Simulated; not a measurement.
The numbers below are computed, except where a source is named.
Correlation energies from several functionals, in hartree. Species: Gd31+ [Ar] 3d10 4s2 4p3; No [Rn] 5f14 7s2; Mn+ [Ar] 3d5 4s1; Hg [Hg]; Be2+ [He]. Code: a radial shooting solver on a logarithmic mesh with Libxc functionals. Model: non-relativistic Kohn-Sham, PBE, spin-polarised, spherical densities, point nucleus. Every spin shell is full or empty, so the densities are truly spherical. Functionals are evaluated on that one density, not self-consistently.

| functional | Gd31+ | No | Mn+ | Hg | Be2+ |
|---|---|---|---|---|---|
| PW92 | -3.8696 | -10.973 | -1.9974 | -8.3220 | -0.15007 |
| VWN5 | -3.8842 | -11.016 | -2.0075 | -8.3557 | -0.15086 |
| Wigner | -1.7569 | -5.5276 | -1.1265 | -4.3261 | -0.10421 |
| Chachiyo | -3.8319 | -10.863 | -1.9588 | -8.2303 | -0.14683 |
| PBE | -1.8441 | -6.6148 | -1.0140 | -4.9026 | -0.045569 |
| LYP | -1.8193 | -5.6506 | -1.0396 | -4.3443 | -0.049242 |
| P86 | -2.2557 | -7.4052 | -1.1490 | -5.5101 | -0.048037 |
| OP (B88) | -1.7609 | -5.5653 | -0.99918 | -4.2556 | -0.065754 |
| r2SCAN | -1.8818 | -6.6953 | -1.0268 | -4.9599 | -0.041501 |
| B95 | -2.5565 | -8.2706 | -1.1975 | -6.0735 | -0.055712 |

Cost: 5 timed runs behind this took 0.08 to 0.39 s of wall time each (median 0.18 s), on one thread (processor not recorded).
